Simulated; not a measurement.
Values are calculated unless marked as measured or tabulated.
Au2+, 77 electrons, occupied as [Xe] 4f14 5d9. Code: a radial shooting solver on a logarithmic mesh with Libxc functionals. Model: Dirac Kohn-Sham, PBE, spin-unpolarised, spherical densities, finite nucleus; open shells fill j = l - 1/2 first; Fermi nuclear charge, rms radius 5.4371 fm.

Unscreened Slater integrals over Kohn-Sham orbitals (cm^-1). Large and small components are both included.

| integral | value |
|---|---|
| F0(5d5/2,5d5/2) | 130700 |
| F2(5d5/2,5d5/2) | 67443 |
| F4(5d5/2,5d5/2) | 44524 |
| F0(5d5/2,5d3/2) | 133020 |
| F2(5d5/2,5d3/2) | 68627 |
| G2(5d5/2,5d3/2) | 68532 |
| G4(5d5/2,5d3/2) | 45280 |
| F0(5d5/2,5p3/2) | 149290 |
| F2(5d5/2,5p3/2) | 73713 |
| G1(5d5/2,5p3/2) | 89120 |
| G3(5d5/2,5p3/2) | 55046 |
| F0(5d5/2,5p1/2) | 153380 |
| G3(5d5/2,5p1/2) | 50175 |
| F0(5d3/2,5d3/2) | 135480 |
| F2(5d3/2,5d3/2) | 70010 |
| F0(5d3/2,5p3/2) | 152880 |
| F2(5d3/2,5p3/2) | 76668 |
| G1(5d3/2,5p3/2) | 94280 |
| G3(5d3/2,5p3/2) | 58253 |
| F0(5d3/2,5p1/2) | 157350 |
| G1(5d3/2,5p1/2) | 87065 |
| F0(5p3/2,5p3/2) | 179760 |
| F2(5p3/2,5p3/2) | 96782 |
| F0(5p3/2,5p1/2) | 187640 |
| G2(5p3/2,5p1/2) | 98314 |
| F0(5p1/2,5p1/2) | 197070 |

Run time: the calculation behind this needed 0.21 s (wall time) on one thread (processor not recorded).
